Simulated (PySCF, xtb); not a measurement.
B(H)(Me)2(SH2) (C2H9BS), SMILES CBC.S (of its parts, which are bonded in the computed structure), neutral, multiplicity 1.

Harmonic wavenumbers (cm⁻¹) from xtb with GFN2-xTB at its own minimum, in rising order: 101, 159, 170, 194, 211, 272, 327, 455, 470, 769, 796, 813, 847, 963, 981, 1038, 1139, 1162, 1404, 1413, 1515, 1520, 1523, 1527, 2417, 2426, 2533, 2981, 2988, 2995, 3007, 3023, 3027.

What does PBE-D3(BJ)/def2-SVP (PySCF) give at its own minimum? (An estimate is asked for; the answer gives what the named calculation found.)

160, 195, 207, 209, 230, 291, 301, 531, 541, 736, 741, 753, 859, 954, 995, 1005, 1116, 1147, 1266, 1268, 1390, 1392, 1403, 1408, 2384, 2563, 2601, 2939, 2945, 3018, 3023, 3028, 3038. Paired by order, the mean absolute difference is 54 cm⁻¹ and the zero-point energies are 64.6 and 63.8 kcal/mol.
